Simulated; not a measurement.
Born–Oppenheimer molecular dynamics of C5H9FO (16 atoms, charge 0, multiplicity 1). It starts from a relaxed structure.

Method: UKS PBE-D4/STO-3G.

```json
{
  "ensemble": "NVE (velocity Verlet)",
  "time step": "0.25 fs",
  "steps asked": "400",
  "starting velocities drawn for": "1500 K",
  "masses": "H 10 u",
  "seed": "663986"
}
```

Frames 5 fs apart, positions in Å, forces in eV/Å.

Velocities at 15 fs (Å/ps):

```
C -3.30 -0.10 -0.67
C -3.43 6.88 -8.52
C 7.84 4.73 1.85
C -13.37 -1.87 3.24
F 3.58 6.49 -2.38
C 3.18 -6.52 7.82
O 5.10 -2.87 -5.27
H -12.38 2.23 6.51
H -0.10 -2.41 8.15
H -1.86 7.08 -3.27
H 8.27 -4.26 -4.86
H -8.98 -2.37 -1.13
H 9.38 -5.65 -7.66
H 2.37 -1.01 -6.84
H 1.46 -0.67 5.70
H -2.25 -4.41 11.92
```

```xyz
16
Properties=species:S:1:pos:R:3:forces:R:3 time_fs=15 energy_less_start_eV=1.768 T=523
C -0.417 -0.195 1.836 -1.16 4.21 2.11
C -0.211 -0.631 0.429 -1.31 -5.92 -0.99
C 1.203 -0.484 -0.253 0.58 -1.73 -0.86
C 0.536 0.227 -1.471 -1.23 0.25 -2.82
F 0.898 1.604 -1.542 -0.52 0.14 0.45
C -0.991 0.125 -0.797 1.25 0.06 1.73
O -1.343 1.523 -0.405 0.05 -1.40 -0.72
H -1.405 -0.255 2.444 0.96 -0.30 -2.00
H 0.306 -0.524 2.564 1.24 -0.82 0.31
H -0.199 0.924 1.702 -0.57 -0.85 0.98
H -0.450 -1.848 0.340 0.38 3.33 0.26
H 1.442 -1.511 -0.594 0.31 -0.04 -0.08
H 2.196 -0.127 0.156 -1.29 0.61 0.16
H 0.550 -0.190 -2.581 0.61 0.19 1.89
H -1.811 -0.622 -1.187 1.06 2.01 0.02
H -0.350 1.896 -0.550 -0.36 0.25 -0.43
16
Properties=species:S:1:pos:R:3:forces:R:3 time_fs=20 energy_less_start_eV=1.629 T=600
C -0.443 -0.157 1.854 -0.05 1.73 1.49
C -0.235 -0.655 0.390 0.86 -3.99 2.93
C 1.239 -0.480 -0.257 -1.98 -1.99 -1.87
C 0.468 0.223 -1.485 2.01 1.05 -2.21
F 0.910 1.634 -1.551 -1.42 -1.40 0.46
C -0.966 0.096 -0.747 0.12 0.79 -0.57
O -1.321 1.498 -0.434 -1.54 -1.22 0.21
H -1.452 -0.247 2.451 1.40 -0.06 -2.02
H 0.315 -0.543 2.603 -0.26 0.06 -1.04
H -0.215 0.948 1.698 -0.52 -0.73 0.95
H -0.406 -1.830 0.318 -0.18 2.37 0.24
H 1.402 -1.522 -0.600 0.71 0.06 -0.15
H 2.231 -0.147 0.121 -0.73 0.85 0.44
H 0.567 -0.192 -2.590 0.02 0.29 1.87
H -1.792 -0.602 -1.158 0.71 1.63 -0.09
H -0.359 1.879 -0.497 0.87 0.54 -0.66
16
Properties=species:S:1:pos:R:3:forces:R:3 time_fs=25 energy_less_start_eV=1.636 T=597
C -0.470 -0.089 1.901 1.60 -3.03 -0.34
C -0.242 -0.747 0.402 2.48 5.17 3.60
C 1.241 -0.513 -0.295 -2.05 -0.27 -0.92
C 0.436 0.239 -1.538 2.97 0.72 1.54
F 0.905 1.647 -1.554 -1.59 -1.63 0.26
C -0.936 0.081 -0.707 0.03 0.57 -1.65
O -1.321 1.456 -0.461 -0.89 -0.04 0.96
H -1.467 -0.240 2.411 0.52 0.15 -1.00
H 0.319 -0.560 2.619 -1.16 0.99 -1.20
H -0.243 0.957 1.716 -0.09 0.92 0.49
H -0.367 -1.765 0.302 -1.23 -3.52 0.21
H 1.379 -1.534 -0.611 1.10 -1.05 -0.80
H 2.244 -0.147 0.095 -1.43 0.35 0.11
H 0.585 -0.188 -2.558 -0.17 -0.16 -0.13
H -1.756 -0.544 -1.132 -0.24 0.60 -0.53
H -0.353 1.873 -0.460 0.15 0.22 -0.61
16
Properties=species:S:1:pos:R:3:forces:R:3 time_fs=30 energy_less_start_eV=1.416 T=718
C -0.466 -0.072 1.941 1.97 -2.49 -2.00
C -0.204 -0.752 0.481 1.52 4.69 0.12
C 1.205 -0.551 -0.349 0.45 1.25 1.07
C 0.459 0.268 -1.562 1.57 -0.83 3.50
F 0.881 1.641 -1.554 -0.90 -0.56 0.19
C -0.904 0.079 -0.696 0.71 0.72 -0.69
O -1.332 1.415 -0.473 0.43 1.64 1.32
H -1.471 -0.231 2.347 -0.42 -0.13 -0.15
H 0.297 -0.556 2.609 -0.50 0.80 0.03
H -0.274 0.984 1.747 0.08 0.66 0.51
H -0.355 -1.770 0.292 -1.28 -2.73 0.73
H 1.381 -1.569 -0.640 0.87 -1.18 -0.97
H 2.223 -0.140 0.072 -2.17 -0.31 -0.45
H 0.600 -0.188 -2.529 -0.05 -0.52 -1.64
H -1.727 -0.473 -1.120 -1.12 -0.81 -1.02
H -0.343 1.872 -0.436 -1.18 -0.19 -0.58
16
Properties=species:S:1:pos:R:3:forces:R:3 time_fs=35 energy_less_start_eV=1.380 T=738
C -0.428 -0.097 1.943 -0.75 2.08 -2.19
C -0.138 -0.675 0.559 -0.72 -3.29 -4.86
C 1.178 -0.570 -0.383 2.57 -0.19 2.09
C 0.514 0.279 -1.526 -0.31 -2.76 0.49
F 0.847 1.628 -1.551 0.16 1.01 0.37
C -0.862 0.090 -0.699 -0.44 0.55 0.24
O -1.339 1.396 -0.467 0.74 2.29 1.16
H -1.481 -0.224 2.277 0.25 -0.46 -0.18
H 0.267 -0.535 2.602 1.34 -0.41 2.06
H -0.303 1.024 1.791 0.20 -0.98 0.81
H -0.373 -1.833 0.302 -0.19 2.61 1.97
H 1.404 -1.628 -0.691 0.14 0.80 -0.25
H 2.153 -0.138 0.039 -1.08 -0.30 -0.30
H 0.613 -0.198 -2.532 -0.14 0.17 -0.21
H -1.722 -0.419 -1.130 -0.47 -1.20 -0.71
H -0.359 1.869 -0.427 -1.30 0.08 -0.49
16
Properties=species:S:1:pos:R:3:forces:R:3 time_fs=40 energy_less_start_eV=1.409 T=722
C -0.401 -0.089 1.906 -1.00 2.01 0.06
C -0.085 -0.652 0.548 -2.12 -4.61 -4.44
C 1.196 -0.594 -0.380 0.66 -2.67 0.59
C 0.563 0.241 -1.479 -1.73 -0.95 -2.50
F 0.813 1.626 -1.543 0.73 0.49 0.53
C -0.829 0.111 -0.699 -2.01 -0.45 0.01
O -1.335 1.410 -0.443 -0.26 1.01 0.80
H -1.485 -0.229 2.203 0.91 -0.53 -0.37
H 0.263 -0.520 2.638 0.56 -0.09 1.19
H -0.327 1.044 1.852 0.46 -0.98 0.30
H -0.396 -1.843 0.355 0.37 3.36 1.59
H 1.431 -1.669 -0.748 -0.03 1.86 0.50
H 2.062 -0.141 0.002 2.43 0.85 1.21
H 0.624 -0.204 -2.542 -0.03 0.40 0.98
H -1.726 -0.392 -1.156 0.74 -0.74 -0.05
H -0.404 1.868 -0.430 0.32 1.02 -0.41
16
Properties=species:S:1:pos:R:3:forces:R:3 time_fs=45 energy_less_start_eV=0.973 T=962
C -0.391 -0.048 1.867 0.81 -1.92 1.07
C -0.073 -0.712 0.458 -2.29 0.12 0.90
C 1.226 -0.666 -0.366 -1.18 -1.20 -1.43
C 0.579 0.186 -1.476 -2.02 1.83 -1.69
F 0.788 1.629 -1.529 0.96 -1.00 0.50
C -0.832 0.123 -0.700 -1.51 -0.94 -0.68
O -1.337 1.438 -0.406 -1.28 -0.86 0.60
H -1.468 -0.245 2.120 0.64 -0.38 -0.22
H 0.271 -0.507 2.700 -1.01 0.77 -1.15
H -0.340 1.044 1.920 0.66 0.50 -0.48
H -0.412 -1.779 0.445 -0.21 0.47 0.43
H 1.458 -1.671 -0.794 0.51 0.48 0.49
H 2.025 -0.125 -0.007 3.30 1.14 1.84
H 0.633 -0.203 -2.531 0.04 -0.05 0.23
H -1.716 -0.384 -1.185 0.68 -0.47 0.09
H -0.440 1.892 -0.443 1.90 1.52 -0.51
16
Properties=species:S:1:pos:R:3:forces:R:3 time_fs=50 energy_less_start_eV=1.348 T=756
C -0.367 -0.039 1.848 0.93 -2.14 0.71
C -0.101 -0.766 0.380 0.13 5.48 3.12
C 1.239 -0.751 -0.374 -0.14 4.82 -0.28
C 0.556 0.164 -1.503 -1.32 2.40 1.12
F 0.775 1.620 -1.509 1.00 -1.38 0.27
C -0.864 0.120 -0.712 0.26 -0.13 -0.34
O -1.353 1.455 -0.362 0.19 -0.99 0.19
H -1.437 -0.271 2.033 0.15 -0.27 0.21
H 0.258 -0.477 2.737 -1.03 0.46 -1.82
H -0.338 1.053 1.977 0.62 0.42 -0.95
H -0.436 -1.710 0.549 -1.78 -4.23 0.29
H 1.499 -1.664 -0.831 1.15 -2.07 -0.48
H 2.058 -0.088 0.023 -0.05 -1.33 0.35
H 0.643 -0.203 -2.518 -0.04 -0.49 -1.45
H -1.692 -0.388 -1.213 -0.58 -0.74 -0.44
H -0.437 1.948 -0.468 0.51 0.20 -0.50
16
Properties=species:S:1:pos:R:3:forces:R:3 time_fs=55 energy_less_start_eV=1.225 T=823
C -0.328 -0.065 1.842 -0.74 1.45 -0.29
C -0.131 -0.732 0.362 0.65 0.40 3.83
C 1.247 -0.754 -0.391 0.15 3.92 -0.44
C 0.509 0.185 -1.514 0.18 0.59 0.72
F 0.775 1.595 -1.485 0.95 -0.19 0.01
C -0.893 0.114 -0.731 0.79 1.01 0.48
O -1.368 1.459 -0.315 1.57 -0.22 -0.59
H -1.402 -0.304 1.951 -0.08 -0.09 0.73
H 0.223 -0.438 2.735 0.17 -0.77 -0.73
H -0.321 1.068 2.012 0.47 -1.09 -1.27
H -0.496 -1.722 0.656 -0.38 -0.89 -0.94
H 1.563 -1.697 -0.874 0.27 -0.13 0.46
H 2.095 -0.079 0.064 -1.24 -1.93 -0.47
H 0.652 -0.213 -2.534 -0.37 -0.02 -0.77
H -1.680 -0.409 -1.251 -1.16 -0.79 -0.58
H -0.422 2.009 -0.504 -1.22 -1.24 -0.16
16
Properties=species:S:1:pos:R:3:forces:R:3 time_fs=60 energy_less_start_eV=1.566 T=635
C -0.303 -0.067 1.831 -2.01 2.85 -0.35
C -0.147 -0.686 0.416 1.11 -3.37 1.36
C 1.256 -0.684 -0.417 -0.42 -0.79 -0.50
C 0.465 0.218 -1.512 1.62 -1.65 -0.86
F 0.787 1.569 -1.461 0.91 1.74 -0.22
C -0.909 0.125 -0.741 -0.34 0.24 0.83
O -1.361 1.459 -0.276 1.39 0.32 -1.12
H -1.368 -0.338 1.887 -0.42 0.37 1.29
H 0.191 -0.417 2.715 1.12 -1.57 0.54
H -0.293 1.060 2.016 0.25 -0.95 -1.29
H -0.565 -1.760 0.741 1.02 1.73 -1.95
H 1.634 -1.731 -0.906 -1.01 2.65 1.56
H 2.105 -0.113 0.094 -0.76 -0.80 -0.54
H 0.651 -0.222 -2.567 -0.83 0.72 0.77
H -1.693 -0.448 -1.300 -0.15 0.15 0.37
H -0.434 2.042 -0.544 -1.48 -1.64 0.11
16
Properties=species:S:1:pos:R:3:forces:R:3 time_fs=65 energy_less_start_eV=1.858 T=474
C -0.314 -0.020 1.818 -0.78 -0.68 1.51
C -0.142 -0.700 0.493 1.04 -2.47 -2.95
C 1.257 -0.627 -0.450 -0.97 -3.79 0.64
C 0.450 0.223 -1.524 1.55 -1.28 -0.35
F 0.811 1.563 -1.440 0.53 2.00 -0.46
C -0.929 0.140 -0.735 -0.18 -1.27 0.61
O -1.334 1.463 -0.254 -0.09 -0.09 -0.96
H -1.346 -0.363 1.854 -1.17 0.92 1.62
H 0.183 -0.430 2.704 0.56 -0.88 -0.10
H -0.259 1.035 1.991 0.06 1.64 -0.91
H -0.612 -1.760 0.782 1.49 1.66 -1.71
H 1.682 -1.707 -0.903 -1.51 3.08 1.42
H 2.098 -0.166 0.112 -0.04 0.42 -0.38
H 0.631 -0.216 -2.584 -0.84 0.75 0.89
H -1.710 -0.482 -1.341 0.58 1.06 1.24
H -0.478 2.038 -0.583 -0.26 -1.06 -0.12
16
Properties=species:S:1:pos:R:3:forces:R:3 time_fs=70 energy_less_start_eV=1.641 T=594
C -0.340 0.013 1.830 0.85 -3.75 0.85
C -0.118 -0.758 0.518 0.30 1.27 -3.53
C 1.241 -0.639 -0.470 -0.59 -2.38 2.16
C 0.465 0.204 -1.540 0.45 0.81 1.48
F 0.840 1.581 -1.425 -0.09 0.37 -0.58
C -0.951 0.132 -0.718 1.24 -1.49 0.00
O -1.309 1.464 -0.245 -1.94 -1.42 -0.17
H -1.351 -0.366 1.859 -1.53 1.14 1.53
H 0.189 -0.464 2.691 -0.01 0.03 -0.39
H -0.222 1.047 1.943 0.05 2.62 -0.57
H -0.625 -1.725 0.782 1.00 -0.27 -1.12
H 1.695 -1.613 -0.868 -1.09 0.79 0.33
H 2.087 -0.211 0.120 -0.30 0.76 -0.52
H 0.592 -0.193 -2.583 -0.42 0.27 -0.10
H -1.715 -0.493 -1.353 0.49 1.19 1.42
H -0.527 2.009 -0.625 1.59 0.08 -0.79
```

Of the whole run (100 fs, mean temperature of the second half 740 K): The conserved energy stayed within 0.078 meV per atom of its start (net change 0.053 meV per atom), so the integration is sound. Over the second half the temperature averaged 0.49 of the 1500 K drawn at the start: a run that starts near a minimum puts about half its kinetic energy into the potential. A run of 0.1 ps of so small a system gives no equilibrium averages. Limits of this set-up: minimal basis.

The run took 31 min on 2 threads of Arm Neoverse N1 (shared host), peak memory 0.13 GiB.
